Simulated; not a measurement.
Gas-phase electronic energies from the program, PBE0-D4/def2-TZVP geometries. CBS: MP2 limit from def2 TZ/QZ plus the TZ coupled-cluster correction, frozen cores. This one scheme is used for every species. DFT in def2-TZVPP. One conformer a species, not always the lowest. Close contacts that the SMILES don't draw, and that count in the energies: Cl···B 2.18 Å in `[AlH2][BH]CCl`.

`[AlH2][BH]CCl` + CH₃OH → `OC[BH][AlH2]` + `CCl`  (formal exchange of groups at a B–C bond)

CCSD(T)/CBS gives +2.3 kcal/mol.

Task: Another level gave +2.2 kcal/mol. Which?
A. RPA@PBE/def2-TZVPP
B. CAM-B3LYP/def2-TZVPP
C. LC-ωPBE/def2-TZVPP
D. r2SCAN/def2-TZVPP

Result: D. r2SCAN 2.2, LC-ωPBE 1.1, RPA@PBE/def2-TZVPP 3.5, CAM-B3LYP -0.2 kcal/mol.

Largest T1 diagnostic among the species: 0.012.

In def2-TZVPP, CCSD(T) changes the Hartree–Fock value by +5.8 kcal/mol (the triples alone add +1.3 kcal/mol) and MP2 changes it by +7.1 kcal/mol. The D4 term adds +1.0 kcal/mol with B3LYP and +0.5 kcal/mol with PBE0; it sums over pairs of atoms, weighted by their polarisabilities, and B3LYP, whose exchange is more repulsive, gets the larger term. At CCSD(T), def2-SVP lies +1.6 kcal/mol from the extrapolated value and def2-TZVPP +0.3 kcal/mol.

B3LYP here is the variant with VWN-RPA as its local correlation; programs differ in this.

CCSD(T)/CBS has its own doubt, a few kJ/mol and more with outer-core shells, so smaller differences from it don't rank the levels.

Wall-clock times of runs on species here (5 to 10 atoms): CCSD(T)/def2-SVP single point (4 runs), 0.45 to 3.4 s each; LC-wPBE/def2-TZVPP single point (2 runs), 3.3 to 4.2 s each; CCSD(T)/def2-TZVPP single point (4 runs), 3 to 96 s each; PBE0-D4/def2-TZVP vibrational analysis (4 runs), 16 s to 2.7 min each. They ran on 2 threads of Arm Neoverse V1 or Arm Neoverse V2 (where recorded). Some hosts were shared, and the program was a development build.
